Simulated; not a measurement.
Nb3+, configuration [Kr] 4d2. All-electron calculation, Dirac Kohn-Sham, BLYP, spin-unpolarised, spherical densities, point nucleus; open shells are shared between the two j in proportion to 2j + 1. Program: a radial shooting solver on a logarithmic mesh with Libxc functionals.

Normalised radial functions P(r) = r R(r) (large component), r in bohr:

| r | 4s1/2 |
|---|---|
| 0.002172 | 0.0648 |
| 0.002874 | 0.0821 |
| 0.003833 | 0.1036 |
| 0.005112 | 0.1287 |
| 0.006818 | 0.1568 |
| 0.009094 | 0.1854 |
| 0.01203 | 0.2098 |
| 0.01605 | 0.2241 |
| 0.0214 | 0.2166 |
| 0.02855 | 0.1740 |
| 0.03808 | 0.0841 |
| 0.05079 | -0.0547 |
| 0.0672 | -0.2152 |
| 0.08962 | -0.3484 |
| 0.1195 | -0.3590 |
| 0.1594 | -0.1713 |
| 0.2126 | 0.1870 |
| 0.2814 | 0.5138 |
| 0.3753 | 0.5464 |
| 0.5005 | 0.1293 |
| 0.6675 | -0.5383 |
| 0.8903 | -1.0211 |
| 1.178 | -1.0312 |
| 1.571 | -0.6717 |
| 2.096 | -0.2832 |
| 2.795 | -0.0726 |
| 3.728 | -0.0100 |
| 4.933 | -0.0007 |
| 6.579 | 0.0000 |
| 8.775 | 0.0000 |

4s1/2: eigenvalue -88.760 eV, 3 radial nodes at r = 0.0458, 0.185, 0.531 bohr, <r> = 1.15 bohr, 90 % of the charge inside 1.67 bohr.

The calculation behind this took 0.14 s of wall time on one thread (processor not recorded).
